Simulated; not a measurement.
Program: an electronic-structure code. Geometries: PBE0-D4/def2-TZVP. ΔE: electronic, gas phase. CCSD(T)/CBS adds triple-zeta CCSD(T) − MP2 to the extrapolated MP2 energy (def2 sets, frozen cores). This one scheme is used for every species. def2 core potentials past Kr. For Sb outer-core shells are correlated without core-valence functions, which leaves a few kJ/mol of doubt a bond. One conformer a species, not always the lowest.

Consider the substitution at a C–C bond: `CC[SiH2]O[SiH3]` + `[CH3][SbH][SH]` → `C[S][SbH][CH3]` + `C[SiH2]O[SiH3]`.

`CC[SiH2]O[SiH3]`:

Z-matrix (Å, degrees):
```
C
C 1 1.526
H 1 1.093 2 111.4
H 1 1.093 2 111.6 3 120.1
H 1 1.093 2 111.4 3 -119.7
Si 2 1.866 1 113.9 3 60.7
H 2 1.096 1 110.5 3 -61.7
H 2 1.097 1 110.6 3 -178.4
O 6 1.641 2 110.9 1 -57.8
H 6 1.490 2 110.1 1 -178.8
H 6 1.487 2 110.4 1 60.5
Si 9 1.631 6 146.0 2 -56.7
H 12 1.483 9 108.5 6 178.1
H 12 1.488 9 110.3 6 58.3
H 12 1.487 9 110.5 6 -61.8
```

`[CH3][SbH][SH]`:

```xyz
8

C    -1.130    0.193    0.177
Sb    0.812    1.125    0.261
S     2.097   -0.880    0.739
H    -1.417   -0.099    1.186
H    -1.107   -0.684   -0.468
H    -1.852    0.914   -0.211
H     1.026    1.058   -1.438
H     1.571   -1.627   -0.246
```

`C[S][SbH][CH3]`:

Cartesian coordinates in Å:
```
C -0.918 -1.387 -1.643
S 0.707 -0.880 -1.015
Sb 0.145 -0.418 1.292
C 0.474 1.713 1.238
H -1.631 -0.562 -1.632
H -1.318 -2.230 -1.080
H -0.764 -1.699 -2.676
H 1.739 -0.748 1.823
H 0.564 2.091 2.259
H -0.379 2.187 0.754
H 1.382 1.934 0.680
```

`C[SiH2]O[SiH3]`:

Z-matrix (Å, degrees):
```
C
Si 1 1.856
H 1 1.092 2 110.9
H 1 1.093 2 110.3 3 -119.8
H 1 1.092 2 110.9 3 120.4
O 2 1.640 1 109.0 3 -60.2
H 2 1.489 1 110.7 3 179.8
H 2 1.489 1 110.7 3 59.8
Si 6 1.632 2 145.8 1 179.9
H 9 1.483 6 108.3 2 -179.8
H 9 1.487 6 110.4 2 -60.0
H 9 1.487 6 110.4 2 60.4
```

```csv
species,MP2/def2-TZVPP energy (Eh)
`CC[SiH2]O[SiH3]`,-735.31643
`[CH3][SbH][SH]`,-678.32635
`C[S][SbH][CH3]`,-717.54442
`C[SiH2]O[SiH3]`,-696.09866
```

**Question.** Work out ΔE.

**Answer.** ΔE = (-717.54442) + (-696.09866) − (-735.31643) − (-678.32635) = -0.00030 Eh = -0.01 eV. CCSD(T)/CBS gives 0.00 eV.

Largest T1 diagnostic among the species: 0.012.

Wall times of runs on species here (8 to 15 atoms): PBE0-D4/def2-TZVPP single point (4 runs), 2.7 to 6.5 s each on 2 to 4 threads, plus one NVIDIA H100 GPU for one of the runs; PBE0-D4/def2-TZVP relaxation (4 runs), 25 to 47 s each on 2 to 4 threads, plus one NVIDIA H100 GPU for one of the runs; CCSD(T)/def2-TZVPP single point (4 runs), 3.6 s to 2.5 min each on 2 to 4 threads, plus one NVIDIA H100 GPU for 2 of the runs; PBE0-D4/def2-TZVP vibrational analysis (2 runs), 2.2 to 6.1 min each on 2 threads. They ran on various AMD EPYC and Arm Neoverse processors (where recorded). Some hosts and some GPUs were shared with other jobs. The program was a development build.
